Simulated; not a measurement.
All-electron atom: Cf in [Rn] 5f10 7s2. Method: scalar-relativistic Kohn-Sham, LDA (Slater exchange, VWN5 correlation), spin-polarised, spherical densities, finite nucleus; open shells are filled with parallel spins first (spin-orbit coupling, left out, can overturn this in heavy ions); Fermi nuclear charge, rms radius 5.84 fm (estimated from 0.836 A^(1/3) + 0.57 fm); hard spherical wall at 1.5 bohr; computed with a radial shooting solver on a logarithmic mesh with Libxc functionals.

Normalised radial functions P(r) = r R(r), r in bohr:

```
   r/bohr * 5f up, o 5f down, + 6d down (the largest magnitude, 1.18, reaches the edge; | marks zero, & curves that meet)
 0.001093                             &
 0.001605                             &
 0.002338                             &
 0.003432                             &
 0.004999                             &
 0.007339                             &
  0.01069                             &
  0.01569                             &+
  0.02286                             & +
  0.03356                             &    +
  0.04887                             |&       +
  0.07175                             |  &         +
   0.1045                             |      &  +
   0.1534                         +   |           &
   0.2235            +                |              &
   0.3281                     +       |      &
   0.4778                   &         |                   +
   0.7015   &                         |                +
    1.022  & +                        |
      1.5                             &
```

5f up: eigenvalue 161.57 eV, 1 radial node at r = 0.393 bohr, <r> = 0.856 bohr, 90 % of the charge inside 1.18 bohr. 5f down: eigenvalue 164.40 eV, 1 radial node at r = 0.392 bohr, <r> = 0.856 bohr, 90 % of the charge inside 1.18 bohr. 6d down (empty): eigenvalue 310.30 eV, 3 radial nodes at r = 0.141, 0.366, 0.826 bohr, <r> = 0.913 bohr, 90 % of the charge inside 1.29 bohr.

The run behind this needed 0.38 s on one thread (processor not recorded).
